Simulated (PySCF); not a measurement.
**NQR parameters of Tc(CN)(CO)5 (SMILES N#[C][Tc](<-[C-]#[O+])(<-[C-]#[O+])(<-[C-]#[O+])(<-[C-]#[O+])<-[C-]#[O+])**

Geometry:
```
atom   x (Å)   y (Å)   z (Å)
 Tc1   0.005  -0.003  -0.125
  C2  -0.018  -0.019   1.976
  N3  -0.038  -0.025   3.139
  C4   0.023   0.016  -2.096
  O5   0.032   0.030  -3.237
  C6   1.998  -0.004   0.011
  O7   3.127  -0.007   0.122
  C8  -1.988  -0.008  -0.028
  O9  -3.120  -0.014   0.060
 C10   0.001   1.988   0.013
 O11  -0.002   3.117   0.128
 C12   0.006  -1.996  -0.020
 O13   0.006  -3.127   0.079
```

[PySCF integrals, density fitting: field gradients with picture change; PBE0/pcSseg-1 (x2c-TZVPall-2c with s functions decontracted on Tc), spin–orbit X2C-1e with SNSO screening, no solvent, finite nuclei, structure from PBE0-D3(BJ)/def2-SVP]

Quadrupole moments (barn): 99Tc -0.129, 17O -0.02558, 14N 0.02044. Density functionals give field gradients at transition metals only roughly, most of all for d10 centres.

Question: Give Vzz, the asymmetry η and eQq/h.

Answer: 
```json
{"nucleus": "99Tc", "atoms": "Tc1", "Vzz (au)": "-0.775", "η": "0.01", "eQq/h (MHz)": "23.5"}
{"nucleus": "17O", "atoms": "O5", "Vzz (au)": "-0.260", "η": "0.00", "eQq/h (MHz)": "1.57"}
{"nucleus": "17O", "atoms": "O7/O9/O11/O13", "Vzz (au)": "-0.348", "η": "0.25", "eQq/h (MHz)": "2.09"}
{"nucleus": "14N", "atoms": "N3", "Vzz (au)": "-0.985", "η": "0.00", "eQq/h (MHz)": "-4.73"}
```

Question: What do the heavy atoms' gradients become without picture change?

Answer: 
```tsv
atoms	with picture change	without
Tc1	-0.775	-0.786
```

Vzz in au. Without picture change the untransformed operator acts on decoupled orbitals, whose amplitude near the nucleus is too large.

Cost: the PySCF run behind this (13 atoms in its input) took 9.5 min on one thread of Intel Xeon Platinum 8488C, with a peak memory of 2.2 GiB. The host was shared with other jobs.
